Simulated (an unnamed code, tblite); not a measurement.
Cost and result up the ladder for trans-PtMe2(CNMe)2 (C6H12N2Pt) (21 atoms). Total charge 0; singlet. Geometry: PBE0-D4/def2-SVP.

| atom | x (Å) | y (Å) | z (Å) |
| --- | --- | --- | --- |
| Pt1 | -0.012 | 0.013 | -0.013 |
| C2 | -1.137 | 0.603 | 1.714 |
| H3 | -0.777 | 0.060 | 2.605 |
| H4 | -2.213 | 0.388 | 1.613 |
| H5 | -1.041 | 1.681 | 1.926 |
| C6 | -1.343 | -1.319 | -0.432 |
| N7 | -2.146 | -2.129 | -0.684 |
| C8 | -3.107 | -3.106 | -0.984 |
| H9 | -3.525 | -3.526 | -0.057 |
| H10 | -2.655 | -3.919 | -1.571 |
| H11 | -3.927 | -2.662 | -1.569 |
| C12 | 1.125 | -0.582 | -1.731 |
| H13 | 1.859 | -1.358 | -1.450 |
| H14 | 1.687 | 0.257 | -2.172 |
| H15 | 0.494 | -1.003 | -2.530 |
| C16 | 1.327 | 1.335 | 0.415 |
| N17 | 2.140 | 2.133 | 0.677 |
| C18 | 3.116 | 3.088 | 0.997 |
| H19 | 4.110 | 2.738 | 0.681 |
| H20 | 3.130 | 3.271 | 2.081 |
| H21 | 2.898 | 4.036 | 0.483 |

The unnamed code on 4 threads of Arm Neoverse V2 on a shared host; xTB runs through tblite. Times are rough, summed over both states, and most runs start from the orbitals of an earlier one. PBE0-D4/def2-TZVP serves as the yardstick here, not as an exact answer. The other state is a doublet.

In the def2 sets Pt takes a core potential; there is no spin–orbit coupling. The xTB rows come from tblite.

Raw xTB energies of ions are shifted by several eV.

```tsv
level	functions	vertical IE (eV)	difference from PBE0-D4/def2-TZVP (eV)
r2SCAN-D4/def2-TZVP (with forces)	360	7.01	-0.12
PBE0-D4/def2-TZVP	360	7.13	0.00
GFN2-xTB	53	11.35	4.23
PBE-D4/def2-TZVP	360	7.09	-0.04
GFN1-xTB	65	12.67	5.54
```

(1) Estimate how long each takes.

Results:

(1) PBE-D4/def2-TZVP 15 s; r2SCAN-D4/def2-TZVP (with forces) 32 s; PBE0-D4/def2-TZVP 36 s. On shared hardware such times vary by a factor of up to 3.
